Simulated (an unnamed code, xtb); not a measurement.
One start relaxed at several levels (xtb for GFN2-xTB, else the unnamed code in def2-TZVP; the unnamed code runs restricted): C3H10Ge, drawn as CC[CH2][GeH3].

```xyz
14

C      0.9916    -0.2681    -0.1885
C      0.2256     1.0535    -0.3040
C     -1.1593     0.8732    -0.9238
Ge     0.2653    -1.4131     1.2184
H      2.0498    -0.0492     0.0673
H      0.9765    -0.8147    -1.1554
H      0.8097     1.7452    -0.9488
H      0.1289     1.5253     0.6978
H     -1.0779     0.3918    -1.9214
H     -1.6398     1.8664    -1.0492
H     -1.8059     0.2543    -0.2680
H      1.1909    -2.6425     1.4018
H      0.1960    -0.6173     2.5465
H     -1.1515    -1.9047     0.8274
```
Charge 0, spin multiplicity 1.

Bonds are judged by distance (1.2 times the sum of covalent radii, 1.32 for bridging hydrogen, 1.5 where pieces are held stiffly; atoms across a flat four-ring of two O, N, S or halogen bridges, and doubly bridged s-block atoms, are not joined).

```csv
level,first stationary point,lowering from it (kcal/mol),final structure,point group,C–C bonds (Å),C–Ge bonds (Å),C–H bonds (Å),lowest mode (cm⁻¹),"rough cost (core-s, shared machine)"
GFN2-xTB,minimum,0.0,same bonds,C1,1.521 to 1.525,1.976,1.088 to 1.094,91,-
PBE,minimum,0.0,same bonds,C1,1.529 to 1.534,1.982,1.100 to 1.104,70,500
PBE0,minimum,0.0,same bonds,C1,1.520 to 1.525,1.965,1.092 to 1.096,70,1000
```

PBE, PBE0: Another start of this set ends 16.5 kcal/mol lower at this level ([CH3][GeH]([CH3])[CH3]; C3v).
